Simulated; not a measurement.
The silicon ion Si4+, configuration [Ne].

Calculated with a radial shooting solver on a logarithmic mesh with Libxc functionals: Dirac Kohn-Sham, LDA (Slater exchange, VWN5 correlation), spin-unpolarised, spherical densities, point nucleus.

Energy parts (eV):
| part | energy |
|---|---|
| total | -7756.207 |
| kinetic | 7773.494 |
| electron-nucleus | -18004.521 |
| Hartree | 2976.156 |
| exchange-correlation | -501.337 |

Orbitals (lengths in bohr, moments of r in powers of bohr; r(max) is where P^2 peaks):
orbital  occ.  eigenvalue (eV)    <r^2>      <r^4>     <r>   r(max)  small-component weight
1s1/2       2        -1833.418  0.01678  0.0007286  0.1116  0.07283                2.44e-03
2s1/2       2        -191.6164   0.3824     0.2677  0.5662   0.4548                3.51e-04
2p1/2       2        -149.0223   0.3529     0.2714  0.5299   0.3843                3.32e-04
2p3/2       4        -148.3634   0.3555     0.2752  0.5320   0.3859                3.30e-04
3s1/2       0         -49.6473    3.415      17.91   1.729    1.541                7.49e-05
3p1/2       0         -40.3493    4.064      26.21   1.876    1.655                6.50e-05
3p3/2       0         -40.2643    4.081      26.42   1.880    1.659                6.49e-05
3d3/2       0         -28.3638    5.236      47.27   2.116    1.758                3.90e-05
3d5/2       0         -28.3591    5.239      47.31   2.117    1.758                3.90e-05

The highest occupied level is 2p3/2 at -148.36 eV. The density falls to 0.001 e/bohr^3 at r = 1.79 bohr. For comparison, the ionisation energy in NIST's Atomic Spectra Database is 166.77 eV (measured). In exact Kohn-Sham theory the highest level is minus the ionisation energy, but local and semilocal functionals leave it too shallow, through self-interaction and a potential that decays too fast; potentials with the right tail come closer.

Run time: the run behind this needed 0.05 s of wall time on one thread of Arm Neoverse V2. The host was shared with other jobs.
